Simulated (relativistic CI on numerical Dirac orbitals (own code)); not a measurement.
Slater and spin-orbit integrals, Fm⁹²⁺

Computed by Dirac-Coulomb-Breit CI, orbitals from a KLI potential per configuration, a model potential for QED, unscaled Slater integrals (own radial code, finite nucleus).

Slater integrals F^k, G^k are unscaled and averaged over j, outside the closed core 1s2; ζ comes from projecting the Hamiltonian with its Breit term on Σ l·s of the shell.

- 2s2.2p4: F^2(2p,2p) = 1.9812e+06, ζ(2p) = 3.2444e+07 cm⁻¹; <r>(2p) = 0.04577, <r^2>(2p) = 0.002608 (bohr units).
- 2s.2p5: G^1(2s,2p) = 2.2443e+06, ζ(2p) = 3.2427e+07 cm⁻¹; <r>(2s) = 0.0485, <r^2>(2s) = 0.002855, <r>(2p) = 0.0458, <r^2>(2p) = 0.002611 (bohr units).
- 2s2.2p3.3s: F^2(2p,2p) = 1.9893e+06, ζ(2p) = 3.2717e+07, G^1(2p,3s) = 233250 cm⁻¹; <r>(2p) = 0.0456, <r^2>(2p) = 0.002587, <r>(3s) = 0.118, <r^2>(3s) = 0.01606 (bohr units).

Averages of the first 10 configurations, taken without configuration mixing, which lowers the lowest level and can move excited configurations by several eV; other configurations of the list can lie among them:

```csv
Configuration,Parity,States,Average energy above the lowest level (eV)
2s2.2p4,even,15,4031.3
2s.2p5,odd,12,8752.4
2p6,even,1,13568.0
2s2.2p3.3s,odd,40,21557.2
2s2.2p3.3p,even,120,22928.0
2s2.2p3.3d,odd,200,23913.4
2p5.3s,odd,12,31015.6
2p5.3p,even,36,32364.2
2p5.3d,odd,60,33351.4
2s.2p4.3s,even,60,26238.9
```

Timing: the run behind this took 0.71 s (wall time) on one thread (processor not recorded).
